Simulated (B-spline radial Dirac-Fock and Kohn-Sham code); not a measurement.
**Compton profile of Mt¹⁰⁵⁺**

System: Mt¹⁰⁵⁺, [He] 2s2 (predicted ground configuration).

The computed values come from a radial finite-basis atomic code: the impulse approximation on Dirac-Fock densities. pz is in atomic units of momentum; subshell profiles are per electron, for a selection of subshells; open shells are spread over both j values by their weights.

```
 pz   J total  J 1s1/2   J 2s1/2
  0   0.04976  0.00546    0.0194
1.7   0.04958  0.00546    0.0193
2.4   0.04939  0.00546    0.0192
3.4   0.04902  0.00545    0.0191
4.8   0.04830  0.00544    0.0187
6.8   0.04688  0.00542    0.0180
9.6   0.04425  0.00538    0.0167
 14   0.03900  0.00529    0.0142
 19   0.03233  0.00516    0.0110
 28   0.02150  0.00483   0.00592
 39   0.01319  0.00434   0.00226
 56  0.008202  0.00350  0.000605
 79  0.005847  0.00246  0.000464
```

J(0) = 0.04976. The 2s1/2 subshell gives the largest part, 78 %.

Mean momentum ⟨p⟩ by subshell (a.u.): 1s1/2 164, 2s1/2 59.9.
